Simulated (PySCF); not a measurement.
Species: [Pt(CN)(CO)3]-, C₄NO₃Pt (charge -1 and singlet state).
SMILES: `N#[C][Pt-](<-[C-]#[O+])(<-[C-]#[O+])<-[C-]#[O+]`

Theory: PBE0-D3(BJ)/def2-SVP geometry optimisation, gas phase, def2 core potentials past Kr in PySCF.

Masses are those of the commonest isotopes; rigid-rotor values at the optimised geometry. 

Problem. What are A, B and C (MHz)?

Solution. Ia = 516.61, Ib = 517.81, Ic = 556.07 u·Å²; 505379 MHz·u·Å²/I gives A = 978.3, B = 976.0, C = 908.8 MHz.

Problem. What kind of rotor is it?

Solution. An oblate symmetric top, as the point group C3v requires two equal moments; the computed ones differ by 0.23 % because the geometry is symmetric only within the optimiser's tolerance: κ = (2 × 976.0 − 978.3 − 908.8)/(978.3 − 908.8) = 0.93.

Problem. Is it planar, by Δ = Ic − Ia − Ib?

Solution. Not planar: Δ = Ic − Ia − Ib = -478.34 u·Å². For a rigid frame Δ = −2 Σ m c², so Σ m c² = 239.17 u·Å² lies off the ab plane. The atom farthest from that plane is 3.22 Å away.

Problem. Where do the R-branch lines fall?

Solution. The dipole of 5.52 D (about the centre of mass, as the species is charged) lies along the symmetry axis, so ΔK = 0 and J+1 ← J falls at 2B(J+1) for every K: 1.95 GHz, 3.91 GHz, 5.86 GHz, 7.82 GHz, 9.77 GHz for J = 0 to 4.

Not checked by PBE0-D3(BJ)/def2-SVP frequencies. Constants of a rigid frame at the computed geometry: no zero-point averaging, no centrifugal distortion.

The PBE0-D3(BJ)/def2-SVP geometry optimisation behind this (9 atoms in its input) took 7.3 min of wall time on one thread of Intel Xeon at 2.5 GHz, with a peak memory of 0.56 GiB. The host was shared, so the time is rough.
